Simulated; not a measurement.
Reactions of `C=[CH][GeH2][CH]=C`.

Isolated molecules relaxed with PBE0-D4/def2-TZVP; ΔE leaves out vibrations. CCSD(T)/CBS adds triple-zeta CCSD(T) − MP2 to the extrapolated MP2 energy (def2 sets, frozen cores). DFT in def2-TZVPP. For Ge, Ti outer-core shells are correlated without core-valence functions, which leaves a few kJ/mol of doubt a bond. Scalar relativity is left out up to krypton. Each species was taken in one conformer, which may not be the lowest.

```csv
reaction,CCSD/CBS(def2) (kJ/mol),ωB97M-V (kJ/mol),PBE-D4 (kJ/mol),PBE0-D4 (kJ/mol)
`C=[CH][GeH2][CH]=C` + `FC(F)(F)S` → `C=CSC(F)(F)F` + `C=[CH][GeH3]`,25,19,10,15
`C=[CH][GeH2][CH]=C` + `C=CCO` → `C=CCOC=C` + `C=[CH][GeH3]`,33,25,19,23
`C=[CH][GeH2][CH]=C` + `BNCO` → `BNCOC=C` + `C=[CH][GeH3]`,41,32,26,30
`C=[CH][GeH2][CH]=C` + `[OH][Ti]([Cl])([Cl])[Cl]` → `C=C[O][Ti]([Cl])([Cl])[Cl]` + `C=[CH][GeH3]`,34,31,16,22
```

Task: Give the CCSD(T)/CBS values in the same order. (Best estimate.)

Result: the program gave: 23, 33, 41, 31 kJ/mol.

Largest T1 diagnostic: 0.024, for `[OH][Ti]([Cl])([Cl])[Cl]`.

Wall-clock times of runs on species here: PBE0-D4/def2-TZVP vibrational analysis (6 runs), 49 s to 2.7 min each. They ran on 2 to 4 threads of various Arm Neoverse and Intel Xeon processors (where recorded). Some shared hosts; development build.
